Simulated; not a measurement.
The gold ion Au3+, configuration [Xe] 4f14 5d8 (the NIST ground configuration). Method: Dirac Kohn-Sham, HCTH/407, spin-unpolarised, spherical densities, point nucleus; open shells fill j = l - 1/2 first; computed with a radial shooting solver on a logarithmic mesh with Libxc functionals.

Unscreened Slater integrals over Kohn-Sham orbitals (cm^-1). Large and small components are both included. Empty in this configuration: 6s1/2.

integral          value
F0(5d5/2,5d5/2)  137360
F2(5d5/2,5d5/2)   71837
F4(5d5/2,5d5/2)   47798
F0(5d5/2,5d3/2)  139470
F2(5d5/2,5d3/2)   72890
G2(5d5/2,5d3/2)   72792
G4(5d5/2,5d3/2)   48456
F0(5d5/2,5p3/2)  154530
F2(5d5/2,5p3/2)   77715
G1(5d5/2,5p3/2)   94672
G3(5d5/2,5p3/2)   58750
F0(5d5/2,5p1/2)  158820
G3(5d5/2,5p1/2)   53886
F0(5d5/2,6s1/2)  100510
G2(5d5/2,6s1/2)   24322
F0(5d3/2,5d3/2)  141690
F2(5d3/2,5d3/2)   74117
F0(5d3/2,5p3/2)  157690
F2(5d3/2,5p3/2)   80309
G1(5d3/2,5p3/2)   99315
G3(5d3/2,5p3/2)   61640
F0(5d3/2,5p1/2)  162330
G1(5d3/2,5p1/2)   92310
F0(5d3/2,6s1/2)  101170
G2(5d3/2,6s1/2)   22540
F0(5p3/2,5p3/2)  181460
F2(5p3/2,5p3/2)   97898
F0(5p3/2,5p1/2)  189180
G2(5p3/2,5p1/2)   99305
F0(5p3/2,6s1/2)  105540
G1(5p3/2,6s1/2)  9490.7
F0(5p1/2,5p1/2)  198390
F0(5p1/2,6s1/2)  106740
G1(5p1/2,6s1/2)  7499.2
F0(6s1/2,6s1/2)   86302

The run behind this took 0.24 s of wall time on one thread (processor not recorded).
